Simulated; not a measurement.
Dispersion coefficients C6 (hartree bohr^6) between ground-configuration atoms and ions, from the Casimir-Polder integral (3/pi) of alpha_A(iw) alpha_B(iw). Calculated with a radial shooting solver on a logarithmic mesh with Libxc functionals: scalar-relativistic Kohn-Sham, LDA (Slater exchange, VWN5 correlation), spin-polarised, spherical densities, finite nucleus; Fermi nuclear charge, rms radius of each element as measured or else 0.836 A^(1/3) + 0.57 fm. Response by self-consistent Sternheimer equations with the Hartree and adiabatic LDA kernel, the relativistic mass of each level held fixed and spin-orbit coupling left out.

C6        Ne     Mg2+     Al3+     Si4+      P5+      S6+     Cl7+     Ar8+
Ne     7.403
Mg2+   1.943   0.6232
Al3+   1.179   0.4020   0.2651
Si4+  0.7621   0.2721   0.1827   0.1279
P5+   0.5160   0.1910   0.1302  0.09238  0.06751
S6+   0.3624   0.1381  0.09535  0.06842  0.05052  0.03816
Cl7+  0.2623   0.1024  0.07141  0.05175  0.03855  0.02936  0.02276
Ar8+  0.1946  0.07743  0.05451  0.03984  0.02992  0.02295  0.01792  0.01419

Static polarisabilities (bohr^3): Ne ([Ne]) 3.055, Mg2+ ([Ne]) 0.5134, Al3+ ([Ne]) 0.2831, Si4+ ([Ne]) 0.1713, P5+ ([Ne]) 0.1105, S6+ ([Ne]) 0.07490, Cl7+ ([Ne]) 0.05270, Ar8+ ([Ne]) 0.03823. The combination rule 2 Ca Cb / ((alpha_b/alpha_a) Ca + (alpha_a/alpha_b) Cb) gives 0.4685 for P5+-Ne, against 0.5160 from the integral.

Run times: 8 timed runs behind this took 0.23 to 2.8 s of wall time each (median 0.24 s), on one thread (processor not recorded).
